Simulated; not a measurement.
Reaction (redistribution): `[SH][GaH][CH2][SbH2]` + `BCC[SiH3]` → `[SiH3][CH2][GaH][SH]` + `BC[CH2][SbH2]`

Gas-phase electronic energies from the program, PBE0-D4/def2-TZVP geometries. CBS: MP2 limit from def2 TZ/QZ plus the TZ coupled-cluster correction, frozen cores. Functionals use def2-TZVPP. def2 core potentials past Kr. For Ga, Sb outer-core shells are correlated without core-valence functions, which leaves a few kJ/mol of doubt a bond. Scalar relativity is left out up to krypton. Each species was taken in one conformer, which may not be the lowest.

```csv
level,ΔE (kJ/mol)
PBE0-D4,1.1
MP2/def2-TZVPP,1.9
```

**Question.** What does CCSD(T)/CBS give? (Estimate.)

**Answer.** The program gave: +1.8 kJ/mol. The listed levels differ from it by -0.7, 0.1 kJ/mol.

Largest T1 diagnostic among the species: 0.014.

CCSD(T)/CBS has its own doubt, a few kJ/mol and more with outer-core shells, so smaller differences from it don't rank the levels.

Wall times of runs on species here: PBE0-D4/def2-TZVP vibrational analysis (2 runs), 2.8 to 4.4 min each. They ran on 4 threads of Arm Neoverse V1. Shared hosts; development build.
